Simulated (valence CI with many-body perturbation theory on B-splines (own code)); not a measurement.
# E1 line list for Ts³⁶⁺

Method: configuration interaction combined with many-body perturbation theory (CI+MBPT): three valence electrons over a frozen Dirac-Fock core [Xe] 4f14 5d10, radial functions for each j: 8 s, 8 p, 9 d, 9 f, 6 g, 3 h, 2 i, with the one-electron correlation potential Σ1 (screened to all orders), the two-electron term Σ2, the three-electron term Σ3, Breit, model QED; selected single and double excitations, second order for the rest (own B-spline code, finite nucleus).

The last digits are not significant, and no measured levels were compared; by estimate large intervals hold to a few tenths of a per cent, small ones and those within an open d or f shell to about a per cent. The start configuration was taken from a lighter ion of the sequence.

Lines 51 to 100 of 195 in falling wavelength, among levels below 58.183 eV, chosen from the strongest by gf and those to the six lowest levels. Wavelengths and rates use the calculated energies. Electric multipoles are in the length gauge, E1 and E2 with the static RPA response of the core. Weak lines are less certain than strong ones. Lines between different terms over intervals too small for the method are left out, as are lines whose strength nearly cancels. The highest levels of a list are the least certain.

Levels are named by their leading jj configuration (3d3/2^4 stands for four electrons in 3d with j = 3/2), which in mixed levels can hold well under half, so a name can repeat and another be missing. Letters in brackets count levels of one name in rising energy.

```
λ vac (Å)                        Upper                       Lower   A (s⁻¹)  log gf  Branch %
    715.4              (5f7/2^3) J=7/2          (5f5/2^2 6s) J=9/2  9.46e+03   -5.24      14.5
    714.6           (5f5/2^2 6s) J=5/2   (5f5/2^2 5f7/2) J=3/2 [a]  1.36e+04   -5.20       0.8
    713.5           (5f7/2^2 6s) J=7/2   (5f5/2 5f7/2^2) J=5/2 [c]  3.00e+04   -4.74       0.9
    711.1           (5f5/2^2 6s) J=5/2   (5f5/2^2 5f7/2) J=5/2 [a]  5.49e+04   -4.60       3.1
    692.1  (5f5/2 5f7/2 6s) J=11/2 [b]   (5f5/2 5f7/2^2) J=9/2 [b]  1.05e+04   -5.04       0.6
    688.1   (5f5/2 5f7/2 6s) J=9/2 [b]   (5f5/2^2 5f7/2) J=7/2 [c]  7.17e+04   -4.29       4.1
    685.8   (5f5/2 5f7/2 6s) J=5/2 [a]   (5f5/2^2 5f7/2) J=7/2 [c]  8.15e+04   -4.46       5.3
    683.7   (5f5/2 5f7/2 6s) J=3/2 [b]       (5f5/2 5f7/2^2) J=1/2  6.24e+04   -4.76       1.0
    679.9       (5f5/2 5f7/2 6s) J=1/2   (5f5/2 5f7/2^2) J=3/2 [b]  1.76e+05   -4.61       2.8
    663.1           (5f5/2^2 6s) J=9/2  (5f5/2^2 5f7/2) J=11/2 [a]  4.54e+02   -6.52       0.2
    662.5   (5f5/2 5f7/2 6s) J=7/2 [b]   (5f5/2^2 5f7/2) J=7/2 [c]  4.77e+04   -4.60       1.8
    660.6      (5f5/2 5f7/2 6s) J=13/2      (5f5/2 5f7/2^2) J=15/2  8.09e+03   -5.13       0.6
    652.2   (5f5/2 5f7/2 6s) J=5/2 [b]   (5f5/2 5f7/2^2) J=7/2 [a]  2.37e+04   -5.04       1.0
    651.3   (5f5/2 5f7/2 6s) J=3/2 [b]   (5f5/2 5f7/2^2) J=5/2 [a]  8.42e+04   -4.67       1.4
    641.0       (5f5/2 5f7/2 6s) J=1/2       (5f5/2 5f7/2^2) J=1/2  1.00e+05   -4.91       1.6
    639.3           (5f7/2^2 6s) J=5/2   (5f5/2 5f7/2^2) J=5/2 [c]  2.02e+04   -5.13       0.6
    610.7   (5f5/2 5f7/2 6s) J=3/2 [b]   (5f5/2 5f7/2^2) J=3/2 [a]  1.03e+05   -4.64       1.7
    583.8           (5f7/2^2 6s) J=9/2   (5f5/2 5f7/2^2) J=9/2 [c]  1.35e+05   -4.16       9.1
    580.3      (5f5/2 5f7/2 6s) J=13/2  (5f5/2 5f7/2^2) J=13/2 [a]  1.97e+04   -4.86       1.5
    576.6           (5f7/2^2 6s) J=7/2   (5f5/2 5f7/2^2) J=7/2 [c]  1.61e+04   -5.19       0.5
    576.4       (5f5/2 5f7/2 6s) J=1/2   (5f5/2 5f7/2^2) J=3/2 [a]  6.73e+05   -4.17      10.6
    571.3  (5f5/2 5f7/2 6s) J=11/2 [a]   (5f5/2^2 5f7/2) J=9/2 [b]  1.04e+05   -4.21      26.8
    563.2   (5f5/2 5f7/2 6s) J=9/2 [a]   (5f5/2^2 5f7/2) J=9/2 [b]  2.29e+04   -4.96       4.6
    556.9  (5f5/2 5f7/2 6s) J=11/2 [b]  (5f5/2 5f7/2^2) J=13/2 [a]  7.58e+04   -4.37       4.2
    556.3           (5f5/2^2 6s) J=7/2             (5f5/2^3) J=5/2  2.02e+02   -7.13       0.3
    552.5   (5f5/2 5f7/2 6s) J=7/2 [a]   (5f5/2^2 5f7/2) J=9/2 [b]  2.49e+04   -5.04       2.7
    547.8           (5f7/2^2 6s) J=9/2   (5f5/2 5f7/2^2) J=7/2 [b]  1.90e+05   -4.07      12.9
    545.0           (5f7/2^2 6s) J=7/2   (5f5/2 5f7/2^2) J=9/2 [c]  6.66e+05   -3.62      19.5
    536.9  (5f5/2 5f7/2 6s) J=11/2 [a]  (5f5/2^2 5f7/2) J=11/2 [b]  9.00e+04   -4.33      23.2
    536.2           (5f5/2^2 6s) J=1/2   (5f5/2^2 5f7/2) J=3/2 [a]  8.56e+04   -5.13      31.3
    529.7   (5f5/2 5f7/2 6s) J=9/2 [a]  (5f5/2^2 5f7/2) J=11/2 [b]  2.54e+05   -3.97      50.6
    527.1           (5f7/2^2 6s) J=5/2   (5f5/2 5f7/2^2) J=7/2 [c]  2.41e+04   -5.22       0.7
    526.6   (5f5/2 5f7/2 6s) J=9/2 [b]   (5f5/2^2 5f7/2) J=9/2 [b]  9.83e+04   -4.39       5.7
    511.5   (5f5/2 5f7/2 6s) J=7/2 [b]   (5f5/2^2 5f7/2) J=9/2 [b]  2.47e+04   -5.11       0.9
    511.1   (5f5/2 5f7/2 6s) J=7/2 [a]   (5f5/2^2 5f7/2) J=5/2 [b]  1.51e+05   -4.32      16.5
    505.6          (5f7/2^2 6s) J=13/2  (5f5/2 5f7/2^2) J=13/2 [b]  3.21e+05   -3.76      19.8
    501.8           (5f5/2^2 6s) J=3/2             (5f5/2^3) J=5/2  4.24e+05   -4.19      39.0
    499.1   (5f5/2 5f7/2 6s) J=9/2 [a]   (5f5/2^2 5f7/2) J=7/2 [b]  2.84e+04   -4.98       5.6
    497.9          (5f7/2^2 6s) J=13/2  (5f5/2 5f7/2^2) J=11/2 [b]  1.82e+04   -5.02       1.1
    497.2   (5f5/2 5f7/2 6s) J=9/2 [b]  (5f5/2^2 5f7/2) J=11/2 [b]  1.84e+05   -4.17      10.6
    482.8           (5f5/2^2 6s) J=5/2             (5f5/2^3) J=5/2  6.53e+04   -4.86       3.6
    475.8   (5f5/2 5f7/2 6s) J=7/2 [b]   (5f5/2^2 5f7/2) J=5/2 [b]  1.81e+05   -4.31       6.8
    472.0          (5f7/2^2 6s) J=11/2  (5f5/2 5f7/2^2) J=13/2 [b]  7.79e+05   -3.51      19.7
    471.6  (5f5/2 5f7/2 6s) J=11/2 [a]      (5f5/2^2 5f7/2) J=13/2  3.14e+04   -4.90       8.1
    470.1   (5f5/2 5f7/2 6s) J=9/2 [b]   (5f5/2^2 5f7/2) J=7/2 [b]  3.44e+04   -4.94       2.0
    465.3          (5f7/2^2 6s) J=11/2  (5f5/2 5f7/2^2) J=11/2 [b]  4.94e+04   -4.72       1.2
    461.1   (5f5/2 5f7/2 6s) J=7/2 [a]   (5f5/2^2 5f7/2) J=7/2 [a]  1.31e+05   -4.48      14.3
    460.4  (5f5/2 5f7/2 6s) J=11/2 [b]   (5f5/2^2 5f7/2) J=9/2 [b]  1.52e+04   -5.24       0.8
    455.6           (5f7/2^2 6s) J=5/2   (5f5/2 5f7/2^2) J=5/2 [b]  3.57e+05   -4.18       9.8
    455.6   (5f5/2 5f7/2 6s) J=7/2 [a]   (5f5/2^2 5f7/2) J=5/2 [a]  1.52e+05   -4.42      16.6
```

The calculation behind this took 2.7 min of wall time on one thread of Arm Neoverse V1. The host was shared, so the time is rough.
